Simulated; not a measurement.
`[BH2][GeH]([CH3])[SiH3]` + `OB(O)S` → `OB(S)O[SiH3]` + `[BH2][GeH2][CH3]`  (cleavage of the Si–Ge bond)

Computed with an electronic-structure code on PBE0-D4/def2-TZVP structures; ΔE is electronic, products minus reactants. CCSD(T)/CBS adds triple-zeta CCSD(T) − MP2 to the extrapolated MP2 energy (def2 sets, frozen cores). For Ge outer-core shells are correlated without core-valence functions, which leaves a few kJ/mol of doubt a bond. Scalar relativity is left out up to krypton. Each species was taken in one conformer, which may not be the lowest.

```csv
species,CCSD(T)/CBS(def2) energy (Eh)
`[BH2][GeH]([CH3])[SiH3]`,-2433.42294
`OB(O)S`,-574.86140
`OB(S)O[SiH3]`,-865.17469
`[BH2][GeH2][CH3]`,-2143.13359
```

Work out ΔE.

ΔE = (-865.17469) + (-2143.13359) − (-2433.42294) − (-574.86140) = -0.02394 Eh = -62.9 kJ/mol.

Largest T1 diagnostic among the species: 0.013.

From PBE to PBE0 (25 % exact exchange), in def2-TZVPP and without D4, ΔE moves by −7.7 kJ/mol. Leaving LDA and LC-ωPBE aside and taking each functional with its dispersion term where it has one, the values, not all of them listed here, spread over 33.3 kJ/mol, from BHLYP-D4 to PBE-D4. LDA lies −4.6 kJ/mol from PBE without D4.

Wall times of runs on species here (7 to 13 atoms): LC-wPBE/def2-TZVPP single point (3 runs), 0.95 to 3.5 s each; PBE0-D4/def2-TZVP vibrational analysis (4 runs), 46 s to 3.4 min each. They ran on 2 to 4 threads of various AMD EPYC and Intel Xeon processors (where recorded). Some hosts were shared, and the program was a development build.
